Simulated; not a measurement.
These are the eigenvalues of the occupied orbitals of an atom or ion with whole-number occupations (eV). All-electron calculation, Dirac Kohn-Sham, relativistic LDA (MacDonald-Vosko exchange, VWN5 correlation), spin-unpolarised, spherical densities, finite nucleus; Fermi nuclear charge, rms radius of each element as measured or else 0.836 A^(1/3) + 0.57 fm. Program: a radial shooting solver on a logarithmic mesh with Libxc functionals.

orbital  eigenvalue
1s1/2     -204199.0
2s1/2     -42248.26
2p1/2     -41280.97
2p3/2     -28898.25
3s1/2     -11580.73
3p1/2     -11089.30
3p3/2     -8074.857
3d3/2     -7291.033
3d5/2     -6789.861
4s1/2     -3524.311
4p1/2     -3278.140
4p3/2     -2409.976
4d3/2     -2024.518
4d5/2     -1887.469
4f5/2     -1379.590
4f7/2     -1338.685
5s1/2     -1113.169
5p1/2     -1000.466
5p3/2     -744.6290
5d3/2     -579.5467
5d5/2     -543.5553
6s1/2     -398.4929
6p1/2     -354.5021
5f5/2     -345.0783
5f7/2     -336.8334
6p3/2     -289.7050
6d3/2     -230.9113

Which element is it, and in what charge state? The configuration may be excited.

Answer. Z = 115, moscovium, charge +14: Mc14+ in [Hg] 5f14 6p(1/2: 2, 3/2: 3) 6d(3/2: 2, 5/2: 0). The list shows which subshells hold electrons but not how many an open one holds; the 1s level, -7504.2 hartree, gives Z - s = 122.5 by -(Z - s)^2/2, which with screening and relativity narrows Z to a few neighbours, and the depths of the outer levels then fix element, charge and occupations together.

The run behind this took 0.18 s on one thread (processor not recorded).
